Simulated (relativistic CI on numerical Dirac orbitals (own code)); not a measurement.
# Slater and spin-orbit integrals, Hs94+

Method of calculation: Dirac-Coulomb-Breit CI, orbitals from a KLI potential per configuration, QED by a radiative potential, unscaled Slater integrals (own radial code, finite nucleus).

Slater integrals F^k, G^k are unscaled and averaged over j, outside the closed core [Ne]; ζ comes from projecting the Hamiltonian with its Breit term on Σ l·s of the shell.

- 3s²3p²: F^2(3p,3p) = 842620, ζ(3p) = 1.3185e+07 cm⁻¹; <r>(3p) = 0.1113, <r^2>(3p) = 0.01457 (bohr units).
- 3s²3p3d: ζ(3p) = 1.3186e+07, F^2(3p,3d) = 865560, G^1(3p,3d) = 907510, G^3(3p,3d) = 606590, ζ(3d) = 1.4866e+06 cm⁻¹; <r>(3p) = 0.1114, <r^2>(3p) = 0.01458, <r>(3d) = 0.1023, <r^2>(3d) = 0.01208 (bohr units).
- 3s3p³: F^2(3p,3p) = 842540, G^1(3s,3p) = 1.1024e+06, ζ(3p) = 1.3189e+07 cm⁻¹; <r>(3s) = 0.1074, <r^2>(3s) = 0.01335, <r>(3p) = 0.1113, <r^2>(3p) = 0.01458 (bohr units).

Averages of the first 10 configurations, taken without configuration mixing, which lowers the lowest level and can move excited configurations by several eV; other configurations of the list can lie among them:

| Configuration | Parity | States | Average energy above the lowest level (eV) |
| --- | --- | --- | --- |
| 3s²3p² | even | 15 | 3258.6 |
| 3s²3p3d | odd | 60 | 4724.3 |
| 3s3p³ | odd | 40 | 5220.7 |
| 3s²3d² | even | 45 | 6204.5 |
| 3p⁴ | even | 15 | 7222.1 |
| 3s3p²3d | even | 300 | 6669.5 |
| 3p²3d² | even | 675 | 10100.2 |
| 3s3p3d² | odd | 540 | 8132.7 |
| 3p³3d | odd | 200 | 8653.9 |
| 3s²3d4s | even | 20 | 11161.5 |

The run behind this took 0.49 s of wall time on one thread (processor not recorded).
